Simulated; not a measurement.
Two members of one family (Series SivinylX3), computed with an electronic-structure code in the gas phase. The two geometries come from different levels. Binding counts from free atoms in the multiplicity of their measured ground term, without zero-point energy. A dash marks a value that wasn't run or was left out as unsound. The structures are stationary points that may keep the symmetry of their start.

First: Si(vinyl)(OAc)3 (singlet, charge 0, PBE-D4/def2-SVP geometry).

Cartesian coordinates in Å:
```
Si -0.428 0.372 -0.109
C -1.054 2.074 -0.445
C -0.694 2.776 -1.538
H -1.742 2.514 0.299
H -0.007 2.358 -2.291
H -1.071 3.797 -1.721
O -1.657 -0.806 0.068
C -2.600 -0.622 1.034
C -3.568 -1.772 1.106
O -2.623 0.373 1.737
H -4.335 -1.574 1.874
H -3.018 -2.704 1.348
H -4.042 -1.929 0.118
O 0.483 0.206 1.322
C 1.770 0.656 1.357
C 2.461 0.274 2.637
O 2.269 1.268 0.430
H 3.450 0.760 2.695
H 2.581 -0.829 2.653
H 1.836 0.545 3.511
O 0.402 -0.123 -1.505
C 1.336 -1.122 -1.536
C 2.042 -1.168 -2.866
O 1.555 -1.849 -0.589
H 2.697 -2.055 -2.917
H 2.650 -0.247 -2.976
H 1.307 -1.174 -3.695
```

```json
{"level": "PBE-D4/def2-SVP", "HOMO (eV)": "-6.20", "LUMO (eV)": "-1.82", "gap (eV)": "4.39", "vertical triplet (eV)": "4.15", "binding per atom (eV)": "4.88"}
{"level": "PBE-D4/def2-TZVP", "HOMO (eV)": "-6.38", "LUMO (eV)": "-1.99", "gap (eV)": "4.39", "vertical triplet (eV)": "–", "binding per atom (eV)": "4.82"}
{"level": "r2SCAN-D4/def2-TZVP", "HOMO (eV)": "-6.72", "LUMO (eV)": "-1.79", "gap (eV)": "4.93", "vertical triplet (eV)": "–", "binding per atom (eV)": "4.69"}
{"level": "PBE0-D4/def2-SVP", "HOMO (eV)": "-7.95", "LUMO (eV)": "-0.83", "gap (eV)": "7.12", "vertical triplet (eV)": "3.99", "binding per atom (eV)": "4.74"}
{"level": "PBE0-D4/def2-TZVP", "HOMO (eV)": "-8.01", "LUMO (eV)": "-0.97", "gap (eV)": "7.04", "vertical triplet (eV)": "–", "binding per atom (eV)": "4.69"}
```

Second: Si(vinyl)(NHEt)3 (singlet, charge 0, r2SCAN-D4/def2-SVP geometry).

```xyz
33

Si    0.0582   -0.3611    0.0337
C     0.4295   -1.0061    1.7538
C    -0.0216   -2.1741    2.2413
H     1.0514   -0.3884    2.4209
H    -0.6602   -2.8313    1.6364
H     0.2109   -2.5228    3.2558
N    -0.4291   -1.7424   -0.8908
C    -1.1416   -1.6633   -2.1544
C    -0.2393   -1.5649   -3.3836
H     0.0644   -2.6199   -0.7510
H    -1.8203   -2.5326   -2.2590
H    -1.7946   -0.7732   -2.1083
H     0.3850   -0.6597   -3.3263
H    -0.8286   -1.5209   -4.3152
H     0.4321   -2.4379   -3.4527
N     1.3904    0.4490   -0.7410
C     2.0572    1.6443   -0.2550
C     3.3405    1.3711    0.5264
H     1.9770   -0.1244   -1.3438
H     2.2868    2.3268   -1.0984
H     1.3419    2.1910    0.3840
H     3.1389    0.7430    1.4083
H     3.8113    2.3075    0.8675
H     4.0744    0.8374   -0.0997
N    -1.1702    0.8500    0.1255
C    -2.3141    0.8716    1.0176
C    -2.2463    1.9865    2.0549
H    -1.0893    1.6608   -0.4832
H    -3.2590    0.9571    0.4435
H    -2.3649   -0.1049    1.5305
H    -1.3506    1.8707    2.6874
H    -3.1342    1.9873    2.7076
H    -2.1860    2.9737    1.5673
```

Question: Estimate the same table for the second.

Answer: 
```tsv
level	HOMO (eV)	LUMO (eV)	gap (eV)	vertical triplet (eV)	binding per atom (eV)
PBE-D4/def2-SVP	-4.89	-0.96	3.93	4.08	4.19
PBE-D4/def2-TZVP	-5.07	-1.17	3.90	–	4.17
r2SCAN-D4/def2-TZVP	-5.31	-0.98	4.33	–	4.08
PBE0-D4/def2-SVP	-6.26	0.03	6.30	4.07	4.14
PBE0-D4/def2-TZVP	-6.39	-0.18	6.21	–	4.11
```

Wall times: PBE-D4/def2-SVP single point (6 runs, 27 to 33 atoms), 5.5 to 20 s each; PBE-D4/def2-TZVP single point (2 runs, 27 to 33 atoms), 13 to 23 s each; PBE0-D4/def2-SVP single point (7 runs, 27 to 33 atoms), 11 to 51 s each; r2SCAN-D4/def2-TZVP single point (2 runs, 27 to 33 atoms), 22 to 38 s each; PBE0-D4/def2-TZVP single point (2 runs, 27 to 33 atoms), 30 to 87 s each; PBE-D4/def2-SVP relaxation (27 atoms), 2.4 min; r2SCAN-D4/def2-SVP relaxation (33 atoms), 4.8 min. They ran on 4 threads of Arm Neoverse V2 or Intel Xeon at 2.5 GHz. Launch command: `dft run in.yaml --threads 4 --pin off --events-out ev --progress --plain --max-ram 6963MiB`. This isn't a like-for-like benchmark. The hosts were shared, and the program was a development build.
